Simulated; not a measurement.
Computed with an electronic-structure code on PBE0-D4/def2-TZVP structures; ΔE is electronic, products minus reactants. CBS: MP2 limit from def2 TZ/QZ plus the TZ coupled-cluster correction, frozen cores. DFT in def2-TZVPP. Scalar relativity is left out up to krypton. One conformer a species, not always the lowest.

`[F][Zn][O][SiH3]` + `COC` → `CO[SiH3]` + `C[O][Zn][F]`  (formal exchange of groups at the Si–O bond)

| level | ΔE (kcal/mol) |
| --- | --- |
| PBE-QIDH | 11.6 |
| r2SCAN0 | 11.3 |
| CCSD/def2-SVP | 12.9 |
| CCSD(T)/def2-TZVPP | 11.6 |

**Question.** What does CCSD(T)/CBS give? (An estimate is asked.)

**Answer.** The program gave: +11.3 kcal/mol. The listed levels differ from it by 0.3, 0.0, 1.6, 0.3 kcal/mol.

Largest T1 diagnostic among the species: 0.017.

From BLYP to BHLYP (50 % exact exchange), in def2-TZVPP and without D4, ΔE moves by +2.6 kcal/mol. At CCSD(T), def2-SVP lies +1.5 kcal/mol from the extrapolated value and def2-TZVPP +0.3 kcal/mol.

Wall times of runs on species here (7 to 9 atoms): CCSD(T)/def2-SVP single point (2 runs), 0.8 to 1.6 s each; PBE0-D4/def2-TZVP vibrational analysis (3 runs), 36 to 80 s each. They ran on 2 to 4 threads of Arm Neoverse V1 (where recorded). Some hosts were shared, and the program was a development build.
